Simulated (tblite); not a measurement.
Species: C12H27P.
SMILES: `CC(C)(C)P(C(C)(C)C)C(C)(C)C`

Method: GFN2-xTB as coded in tblite; computed harmonic values from a numerical Hessian at the method's own geometry, unscaled. This tight-binding method is rough: wavenumbers can miss measured ones by several per cent, in bad cases by 10 to 20.

Harmonic wavenumbers (cm⁻¹): 85.7, 85.9, 114.2, 140.3, 140.8, 161.6, 186.6, 186.8, 197.2, 217.7, 218.2, 224.5, 247.3, 247.4, 258.2, 268.5, 268.6, 297.2, 316.9, 336.8, 336.9, 361.0, 376.4, 376.4, 415.7, 415.7, 417.7, 465.6, 465.7, 491.2, 577.0, 599.0, 599.0, 850.0, 850.0, 857.7, 948.1, 948.2, 950.1, 955.9, 955.9, 956.1, 962.0, 962.4, 962.4, 1016.9, 1021.1, 1021.2, 1023.9, 1024.1, 1027.8, 1184.0, 1184.1, 1188.2, 1194.2, 1203.9, 1203.9, 1225.9, 1226.0, 1233.0, 1397.7, 1398.9, 1398.9, 1407.4, 1407.5, 1407.6, 1427.3, 1427.5, 1431.3, 1481.9, 1482.6, 1482.7, 1490.2, 1490.3, 1490.5, 1492.4, 1497.0, 1497.1, 1510.1, 1513.9, 1514.0, 1518.8, 1518.9, 1521.1, 1531.1, 1531.2, 1534.5, 2985.7, 2985.9, 2986.1, 2989.5, 2989.9, 2990.1, 2999.4, 2999.4, 3000.8, 3013.9, 3014.5, 3014.6, 3023.8, 3024.0, 3024.1, 3046.5, 3046.6, 3047.6, 3053.1, 3056.6, 3056.8, 3060.3, 3061.4, 3061.7, 3093.0, 3093.5, 3093.6.

A = 721.7, B = 721.6, C = 481.1 MHz; mass 202.185 u (most abundant isotopes); point group C3, symmetry number 3.

Problem. What is the zero-point energy?

Solution. Half the sum of the wavenumbers: 79925 cm⁻¹ = 228.52 kcal/mol.

Problem. What is S at 200 K and 1 bar for an ideal gas of classical rigid rotors and harmonic oscillators?

Solution. Translation 39.86, rotation 28.16, vibration 35.15: S = 103.2 cal/(mol K).

Problem. And Cp and H(200 K) − H(0)?

Solution. Cp = 54.32 cal/(mol K), of which vibrations give 46.37 (their classical limit is 114 R = 226.5); H(200 K) − H(0) = 5.92 kcal/mol without the zero-point energy, 4.33 from vibrations.

Problem. How do the functions run with temperature in this model?

Solution. 
```
 T (K)  S (cal/(mol K))  Cp (cal/(mol K))  H − H(0) (kcal/mol)  G − H(0) (kcal/mol)  ln q(vib)
    50             59.4              14.5                 0.49                -2.48       0.28
   100             74.2              30.2                 1.60                -5.82       1.81
298.15            128.4              73.5                12.20               -26.10      12.22
373.15            146.5              88.0                18.26               -36.41      16.38
   500            175.5             110.5                30.89               -56.85      23.33
   750            227.1             144.3                63.01              -107.33      36.50
  1000            272.0             167.6               102.16              -169.84      48.80
```

q(vib) and H(0) count from the zero-point level.

Problem. Which modes carry the vibrational entropy at 200 K?

Solution. 85.7 cm⁻¹: 2.98; 85.9 cm⁻¹: 2.98; 114.2 cm⁻¹: 2.43; 140.3 cm⁻¹: 2.05; 140.8 cm⁻¹: 2.04; 161.6 cm⁻¹: 1.80 cal/(mol K); the other 108 give 20.87 together.

Hindered rotation and anharmonicity are outside this model. The structure is chiral; the term R ln 2 for an equal mix with its mirror image is left out.

Time: 4.2 s. Hardware: Arm Neoverse V1, one thread, shared host. This covers the Hessian and the dipole derivatives.

The values belong to the conformer `[CH3:1][C:2]([CH3:3])([CH3:4])[P:5]([C:6]([CH3:7])([CH3:8])[CH3:9])[C:10]([CH3:11])([CH3:12])[CH3:13]`: C1–C2–P5–C6 164°, C2–P5–C6–C7 163°, C2–P5–C10–C11 41°.
